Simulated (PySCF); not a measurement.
H5NSiZn. Atoms are numbered in the order given.

```xyz
8

Zn    -0.0225     0.3614    -0.2381
N      0.0207     1.8969    -1.2125
H     -0.4708     2.7296    -0.9013
H     -0.0084     1.8749    -2.2275
Si     0.0568    -1.6059     1.0497
H      0.1359    -2.8297     0.1862
H     -1.1628    -1.7640     1.9080
H      1.2409    -1.6473     1.9686
```
Charge 0, spin multiplicity 1.

Geometry optimised at PBE0-D3(BJ)/def2-SVP. The values are those of a single conformer.

The numbers are results of PySCF with PBE/def2-TZVPD, not measurements.

Mulliken values depend strongly on the basis, most of all with diffuse functions as here. ESP charges are fitted to the potential on shells at 1.4 to 2.0 van der Waals radii. Atomic charges (e):

```csv
atom,meta-Löwdin,Mulliken,ESP fit,IAO
Zn1,1.00,-0.22,0.67,1.13
N2,-1.01,-0.36,-1.03,-1.20
H3,0.21,0.20,0.32,0.26
H4,0.21,0.20,0.32,0.26
Si5,-0.23,0.31,-0.43,-0.19
H6,-0.06,-0.04,0.05,-0.08
H7,-0.06,-0.04,0.03,-0.08
H8,-0.06,-0.04,0.07,-0.08
```
